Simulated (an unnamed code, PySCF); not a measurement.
Energy difference R1 → P1 + P2, each structure at its B3LYP-D3(BJ)/def2-TZVP stationary point, reached from a drawn start (curvature not checked).
R1, CuF2 (SMILES [F][Cu][F]) (charge 0, multiplicity 2):
```xyz
3

Cu     0.0000     0.0000    -0.0003
F      1.7335    -0.0036     0.0081
F     -1.7335     0.0036    -0.0078
```
P1: CuF (SMILES [F][Cu]), charge 0, multiplicity 1.
P2: F atom, charge 0, multiplicity 2.

P less R. No zero-point or thermal terms; singlets are restricted closed shells; open shells are unrestricted; no spin–orbit coupling. The spin states of the d-block species are the ones drawn and need not be the lowest.

Frozen-core correlation throughout.

Codes used: the unnamed code with Gaussian orbitals; PySCF for M06-2X. All values are computed, each at the level named.

```json
[
 {"level": "HF/def2-TZVPP", "reaction energy (kJ/mol)": "381.5"},
 {"level": "revPBE/def2-TZVPP", "reaction energy (kJ/mol)": "342.7"},
 {"level": "M06-2X/def2-TZVPP", "reaction energy (kJ/mol)": "374.2"},
 {"level": "wB97X-V/def2-TZVPP", "reaction energy (kJ/mol)": "346.7"},
 {"level": "MP2/def2-QZVPP", "reaction energy (kJ/mol)": "282.7"},
 {"level": "SCS-MP2/def2-QZVPP", "reaction energy (kJ/mol)": "302.2"},
 {"level": "CCSD(T)/def2-SVP", "reaction energy (kJ/mol)": "(withheld)"},
 {"level": "CCSD(T)/def2-TZVPP", "reaction energy (kJ/mol)": "(withheld)"},
 {"level": "CCSD(T)/def2-QZVPP", "reaction energy (kJ/mol)": "(withheld)"}
]
```

### Question
Fill in the missing entries.

### Answer

- CCSD(T)/def2-SVP, reaction energy (kJ/mol): 322.8
- CCSD(T)/def2-TZVPP, reaction energy (kJ/mol): 340.2
- CCSD(T)/def2-QZVPP, reaction energy (kJ/mol): 354.2
